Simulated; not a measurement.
Calculated with an electronic-structure code (gas phase, PBE0-D4/def2-TZVP geometries, no zero-point term in ΔE). CCSD(T)/CBS is the MP2 limit (def2-TZVPP, def2-QZVPP) plus CCSD(T) − MP2 in def2-TZVPP, frozen cores. Functionals use def2-TZVPP. HSE06 is defined as in plane-wave codes. One conformer a species, not always the lowest. Close contacts that the SMILES don't draw, and that count in the energies: O···B 1.73 Å in `BC(=O)CO`.

`BC(=O)CO` + `[SiH3]S` → `OCS[SiH3]` + `BC=O`  (substitution at a C–C bond)

Question: Is it downhill or uphill in electronic energy at CCSD(T)/CBS, and by how much? (Estimate.)

Answer: the program gave: Uphill: ΔE = +60.0 kJ/mol.

Question: What do these levels give: LDA (SPW92), HSE06-D4, PBE, CAM-B3LYP, SCS-MP2/def2-TZVPP, MP2/def2-QZVPP? (Estimate.)

Answer: Computed: LDA (SPW92) 78.1, HSE06-D4 66.2, PBE 58.2, CAM-B3LYP 67.6, SCS-MP2/def2-TZVPP 61.7, MP2/def2-QZVPP 60.1 kJ/mol.

Largest T1 diagnostic among the species: 0.021, so the coupled-cluster value is less sure than usual.

At CCSD(T), def2-SVP lies +16.8 kJ/mol from the extrapolated value and def2-TZVPP +4.9 kJ/mol. From r2SCAN to r2SCAN0 (25 % exact exchange), in def2-TZVPP and without D4, ΔE moves by +7.0 kJ/mol.

Wall-clock times of runs on species here (6 to 10 atoms): HSE06-D4/def2-TZVPP single point, 1.8 s; PBE0-D4/def2-TZVP vibrational analysis (4 runs), 28 s to 3.2 min each. They ran on 2 threads of Arm Neoverse V1 (where recorded). Some hosts were shared, and the program was a development build.
